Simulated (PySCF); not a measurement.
## Correlation energy of Am⁷⁸⁺ (americium, charge +78)

Starting occupation: [Ne] 3s2 3p5, 3p1/2 with m_j = -1/2, +1/2, 3p3/2 with m_j = -1/2, +1/2, +3/2. Calculation: PySCF 2.14, in an uncontracted even-tempered set (17 s from 31 bohr⁻², ratio 2.4; 15 p from 41 bohr⁻², ratio 2.4; 4 d from 140 bohr⁻², ratio 2.6; 4 f from 210 bohr⁻², ratio 2.6); X2C-1e with screened-nucleus spin-orbit coupling, Gaussian nucleus. Frozen: 1s2; 15 electrons correlated; the 50 highest virtual spinors left out.

MP2 pair energies summed by pair of shells (mhartree):

```json
{"pair": "2p1/2-2p3/2", "energy": "-90.82", "share (%)": "12.7"}
{"pair": "2p3/2-2p3/2", "energy": "-90.28", "share (%)": "12.6"}
{"pair": "3p1/2-3p3/2", "energy": "-74.71", "share (%)": "10.4"}
{"pair": "3p3/2-3p3/2", "energy": "-48.98", "share (%)": "6.8"}
{"pair": "2p3/2-3p3/2", "energy": "-48.07", "share (%)": "6.7"}
{"pair": "2p3/2-3p1/2", "energy": "-43.88", "share (%)": "6.1"}
{"pair": "3p3/2-3s1/2", "energy": "-42.95", "share (%)": "6.0"}
{"pair": "2p3/2-2s1/2", "energy": "-42.89", "share (%)": "6.0"}
{"pair": "3p1/2-3p1/2", "energy": "-29.47", "share (%)": "4.1"}
{"pair": "3p1/2-3s1/2", "energy": "-26.55", "share (%)": "3.7"}
{"pair": "2p3/2-3s1/2", "energy": "-26.01", "share (%)": "3.6"}
{"pair": "2p1/2-2s1/2", "energy": "-24.56", "share (%)": "3.4"}
{"pair": "2p1/2-2p1/2", "energy": "-23.30", "share (%)": "3.3"}
{"pair": "2p1/2-3p3/2", "energy": "-20.52", "share (%)": "2.9"}
{"pair": "2p1/2-3p1/2", "energy": "-14.90", "share (%)": "2.1"}
{"pair": "2s1/2-2s1/2", "energy": "-13.63", "share (%)": "1.9"}
{"pair": "3s1/2-3s1/2", "energy": "-12.09", "share (%)": "1.7"}
{"pair": "2s1/2-3p3/2", "energy": "-11.75", "share (%)": "1.6"}
{"pair": "2s1/2-3p1/2", "energy": "-11.61", "share (%)": "1.6"}
{"pair": "2p1/2-3s1/2", "energy": "-10.49", "share (%)": "1.5"}
{"pair": "2s1/2-3s1/2", "energy": "-9.00", "share (%)": "1.3"}
```

Total MP2 correlation energy: -716.45 mhartree.

At this charge the one-electron X2C treatment keeps the bare 1/r₁₂, with no two-electron picture change or Breit term. The effect here is smaller than on the frozen 1s shell.

The PySCF run behind this took 0.83 s of wall time on one thread of AMD EPYC 7R43. The host was shared, so the time is rough. Work shared with other runs, such as the integrals, isn't counted.
